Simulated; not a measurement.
Initial-state core-level shifts of the mendelevium ion Md+ when its valence configuration changes from [Rn] 5f13 7s1. Method: scalar-relativistic Kohn-Sham, PBE, spin-unpolarised, spherical densities, finite nucleus; Fermi nuclear charge, rms radius 5.89 fm (estimated from 0.836 A^(1/3) + 0.57 fm); computed with a radial shooting solver on a logarithmic mesh with Libxc functionals. Shifts are changes of the shell-averaged eigenvalues in eV (positive: less bound); the change of the density at the nucleus, which sets a Mossbauer isomer shift, is in e/bohr^3, on a base of 1.496e+07.

[
 {"valence": "5f11 6d2 7s1", "1s": "-11.558", "3s": "-12.743", "4s": "-12.650", "5d": "-11.682", "density at nucleus": "+451"},
 {"valence": "5f13 6d0.5 7s0.5", "1s": "+0.384", "3s": "+0.401", "4s": "+0.401", "5d": "+0.421", "density at nucleus": "-179"},
 {"valence": "5f12 7s1 7p1", "1s": "-8.730", "3s": "-9.286", "4s": "-9.254", "5d": "-8.896", "density at nucleus": "+261"},
 {"valence": "5f13.5 7s0.5", "1s": "+3.108", "3s": "+3.350", "4s": "+3.344", "5d": "+3.227", "density at nucleus": "-263"},
 {"valence": "5f13 7p1", "1s": "-1.858", "3s": "-1.827", "4s": "-1.832", "5d": "-1.847", "density at nucleus": "-355"},
 {"valence": "5f12.5 7s1 7p0.5", "1s": "-4.286", "3s": "-4.547", "4s": "-4.536", "5d": "-4.381", "density at nucleus": "+125"},
 {"valence": "5f13 6d1", "1s": "+0.711", "3s": "+0.744", "4s": "+0.744", "5d": "+0.785", "density at nucleus": "-348"},
 {"valence": "5f14", "1s": "+5.907", "3s": "+6.354", "4s": "+6.349", "5d": "+6.155", "density at nucleus": "-481"},
 {"valence": "5f11 6d2.5 7s0.5", "1s": "-10.925", "3s": "-12.089", "4s": "-11.998", "5d": "-11.014", "density at nucleus": "+224"}
]

Timing: 10 timed runs behind this took 0.17 to 0.19 s of wall time each (median 0.18 s), on one thread of Arm Neoverse V2. The hosts were shared with other jobs, which can slow a run.
